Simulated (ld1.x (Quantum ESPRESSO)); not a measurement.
cerium: PAW pseudisation with PW91, non-relativistic reference atom.

* Element: Ce (Z = 58)
* Generator: ld1.x (Quantum ESPRESSO) 7.5
* Type: PAW
* Functional: PW91
* Relativity: non-relativistic
* Frozen core: [Kr] 4d10
* Valence charge: 12
* Reference configuration: 4f1 5s2 5p6 5d1 6s1.75 6p0 (charge +0.25)
* Partial waves: 5s (bound): rcut 2.05, rcutus 2.85 bohr; 6s (bound): rcut 2.05, rcutus 2.85 bohr; 5p (bound): rcut 3.20, rcutus 3.55 bohr; 6p (bound, empty): rcut 3.20, rcutus 3.55 bohr; 5d (bound): rcut 1.80, rcutus 2.35 bohr; 5d channel at 1 Ry: rcut 1.80, rcutus 2.35 bohr; 4f (bound): rcut 1.70, rcutus 1.80 bohr; 4f channel at 1.72 Ry: rcut 1.70, rcutus 1.80 bohr
* Local potential: all-electron potential smoothed inside 2.35 bohr (lloc = -1)
* Core correction: Bessel-smoothed model core, default radius (core density twice the valence density)
* Augmentation charge: PSQ, inside the norm-conserving radii

All-electron outer shells of the reference configuration (PW91, non-relativistic, ld1.x):

```tsv
shell	level (eV)	outermost node (bohr)	outermost maximum (bohr)
4p	-206.75	0.34	0.63
4d	-115.51	0.31	0.65
5s	-38.56	0.79	1.44
5p	-24.43	0.82	1.57
4f	-10.33	–	0.69
5d	-5.02	0.92	2.10
6s	-4.65	1.90	3.87
6p	-2.42	2.17	4.78
```

**Question.** Does the generator finish with these settings?

**Answer.** Yes, a potential is produced and its reference levels are reproduced.

**Question.** Is the overlap operator S = 1 + Σ q|β⟩⟨β| positive definite (Bessel basis up to 400 Ry)?

**Answer.** No: its lowest eigenvalue is -0.423, in the p channel, so the generalised eigenproblem breaks down once the basis is large enough.

Its largest configuration-test error is +20 meV (4f1 5s2 5p6 5d1 6s0 6p0). Test run stopped at test 7 of 7 (negative rho), 2 before it not solved. Not counted: 4f1 5s2 5p5 5d1 6s2 6p0 (solver errors, printed error -698 eV); 4f0 5s2 5p6 5d0 6s0 6p0 (solver errors, printed error -463 eV).

The ghost test of this file was not conclusive. Its overlap operator is not positive definite in a basis up to 400 Ry (lowest eigenvalue p -0.42), so the file is unfit for use: the generalised eigenproblem breaks down once the basis is large enough, and its test numbers describe a broken file.

The calculation behind this took 7.6 s (wall time) on one thread (processor not recorded).
